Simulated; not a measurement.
Reactions of CH₈BNSi (`CBN[SiH3]`).

Calculated with an electronic-structure code (gas phase, PBE0-D4/def2-TZVP geometries, no zero-point term in ΔE). CCSD(T)/CBS is the MP2 limit (def2-TZVPP, def2-QZVPP) plus CCSD(T) − MP2 in def2-TZVPP, frozen cores. This one scheme is used for every species. For Br, Ge outer-core shells are correlated without core-valence functions, which leaves a few kJ/mol of doubt a bond. Scalar relativity is left out up to krypton. Each species was taken in one conformer, which may not be the lowest.

Question: Order these by ΔE at CCSD(T)/CBS, lowest first. (An estimate is asked.)
A. `CBN[SiH3]` + `CC[SiH](Cl)OC` → `CCBN[SiH3]` + `CO[SiH](C)Cl`
B. `CBN[SiH3]` + `CC(C)S` → `CC(C)S[SiH3]` + `CBN`
C. `CBN[SiH3]` + `[NH2][Al]([F])[Br]` → `C[NH][Al]([F])[Br]` + `BN[SiH3]`
D. `CBN[SiH3]` + `CCBO` → `OBN[SiH3]` + `CBCC`
E. `CBN[SiH3]` + `CB[SiH3]` → `CB[SiH2]BC` + `N[SiH3]`
F. `CBN[SiH3]` + `O[SiH](Cl)[GeH3]` → `CB[SiH](O)Cl` + `[SiH3][NH][GeH3]`
G. `CBN[SiH3]` + `C[SiH2]OC(C)=O` → `CBOC(C)=O` + `C[SiH2]N[SiH3]`

Answer: B (-17.9 kJ/mol), A (+1.3 kJ/mol), D (+13.7 kJ/mol), G (+49.6 kJ/mol), C (+88.0 kJ/mol), E (+148.9 kJ/mol), F (+158.4 kJ/mol).

Largest T1 diagnostic: 0.014, for `CBOC(C)=O`.

Wall times of runs on species here: PBE0-D4/def2-TZVP vibrational analysis (15 runs), 15 s to 4 min each. They ran on 2 to 4 threads of various AMD EPYC, Arm Neoverse and Intel Xeon processors (where recorded). Some shared hosts; development build.
